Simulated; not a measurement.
He+, configuration 1s1. Method: Dirac Kohn-Sham, B86b exchange with PBE correlation, spin-unpolarised, spherical densities, finite nucleus; Gaussian nuclear charge, rms radius 1.6755 fm; computed with a radial shooting solver on a logarithmic mesh with Libxc functionals.

Normalised radial functions P(r) = r R(r) (large component), r in bohr:

r,1s1/2
0.05801,0.2868
0.06753,0.3275
0.07862,0.3727
0.09153,0.4227
0.1074,0.4803
0.125,0.5395
0.1456,0.6024
0.1695,0.6682
0.1973,0.7353
0.2297,0.8018
0.2674,0.8651
0.3113,0.9221
0.3624,0.9691
0.4252,1.0034
0.495,1.0171
0.5763,1.0087
0.6709,0.9757
0.781,0.9168
0.9093,0.8332
1.059,0.7289
1.232,0.6103
1.435,0.4857
1.684,0.3585
1.96,0.2504
2.282,0.1615
2.656,0.0948
3.092,0.0500

1s1/2: eigenvalue -39.259 eV, 0 radial nodes, <r> = 0.783 bohr, 90 % of the charge inside 1.40 bohr.

Run time: the calculation behind this took 0.03 s of wall time on one thread (processor not recorded).
